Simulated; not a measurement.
One group Y is varied and pulled off as a radical: Y-Te(OH). Isolated molecules, 0 K electronic values unless said otherwise. Each species was relaxed from one start; no search for lower structures was made at this level. In the def2 sets, heavy atoms carry core potentials. Strings in code marks are SMILES.

These are PBE-D3(BJ)/def2-TZVP // B3LYP-D3(BJ)/def2-SVP run with values and carry that method's errors. All candidates: neutral, multiplicity 1.

The adiabatic ionisation energy (no zero-point term) is 7.32 eV, the HOMO is -4.95 eV and the hole reorganisation energy (four-point) is 0.658 eV.

### Question
Which member has these values?
(A) `O[Te]c1ccccc1` (H–O–Te–C torsion 87°, O–Te–C–C torsion 9°)
(B) `O[Te]CC(F)(F)F` (H–O–Te–C torsion -81°, O–Te–C–C torsion 80°)
(C) `CCCC[Te]O`
(D) `O[Te]Cc1ccccc1`

### Answer
D, `O[Te]Cc1ccccc1`. The others give `O[Te]CC(F)(F)F` (H–O–Te–C torsion -81°, O–Te–C–C torsion 80°): 8.17 eV, -5.40 eV, 0.734 eV; `O[Te]c1ccccc1` (H–O–Te–C torsion 87°, O–Te–C–C torsion 9°): 7.32 eV, -4.98 eV, 0.456 eV; `CCCC[Te]O`: 7.50 eV, -4.90 eV, 0.590 eV…
